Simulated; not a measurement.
Results of a calculation; reference values are marked as such.
All-electron atom: the lawrencium ion Lr2+ in [Rn] 5f14 7s1.

Level of theory: scalar-relativistic Kohn-Sham, LDA (Slater exchange, VWN5 correlation), spin-polarised, spherical densities, finite nucleus; open shells are filled with parallel spins first (spin-orbit coupling, left out, can overturn this in heavy ions); Fermi nuclear charge, rms radius 5.95 fm (estimated from 0.836 A^(1/3) + 0.57 fm); hard spherical wall at 1.5 bohr (a radial shooting solver on a logarithmic mesh with Libxc functionals).

Energy parts (Ry):
total: -74830.0470
kinetic: 93605.6827
electron-nucleus: -195581.2375
Hartree: 28295.7223
exchange-correlation: -1150.2145

Orbitals (lengths in bohr, moments of r in powers of bohr; r(90%) holds 90 % of the orbital's charge):
orbital	occ.	eigenvalue (Ry)	r(90%)
1s up	1	-11280.83	0.0215
1s down	1	-11280.81	0.0215
2s up	1	-2198.692	0.0754
2s down	1	-2198.677	0.0754
2p up	3	-1740.201	0.0761
2p down	3	-1740.188	0.0761
3s up	1	-566.6733	0.183
3s down	1	-566.6597	0.183
3p up	3	-442.5796	0.197
3p down	3	-442.5662	0.197
3d up	5	-353.1066	0.186
3d down	5	-353.0934	0.186
4s up	1	-146.3954	0.381
4s down	1	-146.3773	0.381
4p up	3	-106.1822	0.422
4p down	3	-106.1628	0.422
4d up	5	-72.17447	0.446
4d down	5	-72.15403	0.446
4f up	7	-38.31301	0.448
4f down	7	-38.29317	0.448
5s up	1	-28.29005	0.769
5s down	1	-28.26196	0.769
5p up	3	-15.68307	0.892
5p down	3	-15.65350	0.892
5d up	5	-4.26495	1.02
5d down	5	-4.23224	1.02
6s up	1	3.27572	1.23
6s down	1	3.31682	1.23
5f up	7	6.78233	1.14
5f down	7	6.81868	1.14
6p up	3	9.20744	1.26
6p down	3	9.25003	1.26
6d up	0	16.41799	1.28
6d down	0	16.46340	1.28
6f up	0	25.05119	1.29
6f down	0	25.09890	1.29
7s up	1	31.53119	1.32
7s down	0	31.59772	1.32
7p up	0	39.70983	1.33
7p down	0	39.77359	1.33

The highest occupied level is 7s up at 429.00 eV. The configuration is held as typed, so some empty levels lie below it. The electron density at the nucleus is 1.775e+07 e/bohr^3 (large components only).

Time and hardware: the calculation behind this took 0.37 s of wall time on one thread (processor not recorded).
